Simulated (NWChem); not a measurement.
|  | SMILES | formula | geometry optimised at |
|---|---|---|---|
| A | [Cl][Cd][F] | CdClF | PBE0/def2-SVP |
| B | [F][AlH][SeH] | AlH2SeF | PBE0/def2-SVP |
| C | [OH][Be][F] | BeHOF | PBE-D3(BJ)/def2-SVP |
| D | [TeH2] | H2Te | PBE0-D3(BJ)/def2-TZVP |

Problem. Rank by lowest singlet excitation energy, lowest first, as NWChem gives it at B3LYP/def2-SVPD, TDA; def2 core potentials past Kr. Flexible species stand in one conformer each, which need not be the lowest.

Solution. D (4.15 eV), A (5.04 eV), B (5.48 eV), C (7.43 eV)
